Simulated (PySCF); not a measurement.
PySCF was given this input:
```python
from pyscf import gto, scf, solvent

mol = gto.M(
    atom='''
Cl   -1.283675   -1.097011   -0.791233
Si   -0.107618    0.190593    0.321068
Cl   -0.894885    2.078780   -0.715443
Cl    0.520265   -1.415324    1.833082
Cl    1.746922    0.276595   -0.590815
''',
    basis='6-31g',
    charge=-1,
    spin=1,
    verbose=4,
)

mf = scf.UHF(mol)
mf = mf.PCM()
mf.with_solvent.method = 'IEF-PCM'
mf.with_solvent.eps = 19.264
mf.with_solvent.vdw_scale = 1.1
mf.kernel()
mf.analyze()
```

Question: What does this run give for the HOMO energy, total energy?

Answer: 
* **HOMO energy**: -8.56 eV
* **total energy**: -2127.0027 Eh

These values belong to the state on which the SCF converged, which isn't shown to be the lowest.

Question: Roughly what does it cost on one core?

Answer: around 15 core-seconds (rough).
